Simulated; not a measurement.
Charge is removed step by step from the 7s down level of Fl, starting from [Rn] 5f14 6d10 7s(up 1, down 1) 7p2. Calculated with a radial shooting solver on a logarithmic mesh with Libxc functionals: scalar-relativistic Kohn-Sham, LDA (Slater exchange, Perdew-Wang correlation), spin-polarised, spherical densities, point nucleus; open shells are filled with parallel spins first (spin-orbit coupling, left out, can overturn this in heavy ions).

removed (e)  E - E(0) (eV)  eigenvalue (eV)  E minus straight line (eV)
0                    0.000          -15.635                       0.000
0.1                  1.601          -16.405                      -0.366
0.2                  3.279          -17.191                      -0.654
0.3                  5.037          -17.992                      -0.863
0.4                  6.876          -18.806                      -0.991
0.5                  8.797          -19.633                      -1.037
0.6                 10.801          -20.471                      -1.000
0.7                 12.889          -21.319                      -0.879
0.8                 15.062          -22.177                      -0.672
0.9                 17.322          -23.043                      -0.380
1                   19.668          -23.917                       0.000

Removing the whole electron costs 19.668 eV by Delta-SCF, against 15.635 eV from minus the eigenvalue at the starting occupation. Slater's transition state (half an electron removed) gives 19.633 eV. Integrating minus the eigenvalue over the occupation (Janak's theorem) gives 19.680 eV. In this scalar-relativistic scheme the density is built from large components alone, so the theorem holds only approximately. The mean slope of the eigenvalue, de/dn, is 8.28 eV per electron.

Timing: 11 timed runs behind this took 0.61 to 0.69 s of wall time each (median 0.64 s), on one thread of Intel Xeon Platinum 8259CL. The hosts were shared with other jobs.
